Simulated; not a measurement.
Results of a calculation; reference values are marked as such.
Species: Lu V. Configuration: [Xe] 4f13.

Code: a radial shooting solver on a logarithmic mesh with Libxc functionals. Model: Dirac Kohn-Sham, AM05, spin-unpolarised, spherical densities, finite nucleus; open shells fill j = l - 1/2 first; Fermi nuclear charge, rms radius 5.37 fm.

Energy parts (eV):
total: -396402.30
kinetic: 441646.62
electron-nucleus: -982654.29
Hartree: 152550.12
exchange-correlation: -7944.74

Orbitals (lengths in bohr, moments of r in powers of bohr):
| orbital | occ. | eigenvalue (eV) | <r> |
|---|---|---|---|
| 1s1/2 | 2 | -63140.71 | 0.01933 |
| 2s1/2 | 2 | -10784.10 | 0.08129 |
| 2p1/2 | 2 | -10299.02 | 0.06743 |
| 2p3/2 | 4 | -9183.081 | 0.07504 |
| 3s1/2 | 2 | -2481.931 | 0.2123 |
| 3p1/2 | 2 | -2266.727 | 0.2021 |
| 3p3/2 | 4 | -2028.772 | 0.2164 |
| 3d3/2 | 4 | -1662.108 | 0.1899 |
| 3d5/2 | 6 | -1610.113 | 0.1943 |
| 4s1/2 | 2 | -532.8930 | 0.4777 |
| 4p1/2 | 2 | -445.2035 | 0.4845 |
| 4p3/2 | 4 | -390.7197 | 0.5172 |
| 4d3/2 | 4 | -246.1800 | 0.5393 |
| 4d5/2 | 6 | -236.1973 | 0.5508 |
| 5s1/2 | 2 | -105.5731 | 1.143 |
| 5p1/2 | 2 | -80.2404 | 1.258 |
| 5p3/2 | 4 | -72.4605 | 1.350 |
| 4f5/2 | 6 | -58.4606 | 0.6771 |
| 4f7/2 | 7 | -56.8471 | 0.6881 |
| 5d3/2 | 0 | -39.0059 | 1.792 |
| 5d5/2 | 0 | -38.1997 | 1.828 |
| 6s1/2 | 0 | -34.3550 | 2.626 |
| 6p1/2 | 0 | -27.7804 | 2.984 |

The highest occupied level is 4f7/2 at -56.847 eV. For comparison, the ionisation energy in NIST's Atomic Spectra Database is 66.8 eV (semi-empirical). In exact Kohn-Sham theory the highest level is minus the ionisation energy, but local and semilocal functionals leave it too shallow, through self-interaction and a potential that decays too fast; potentials with the right tail come closer. Summed over all electrons, <r^2> = 29.10 bohr^2, which gives a Langevin (diamagnetic) susceptibility term of -23 x 10^-6 cm^3/mol. The density falls to 0.001 e/bohr^3 at r = 2.90 bohr.

Beside tabulated values, note that spin-unpolarised runs miss the spin-polarisation part of the exchange energy of open shells.

Cost: the run behind this took 0.19 s on one thread (processor not recorded).
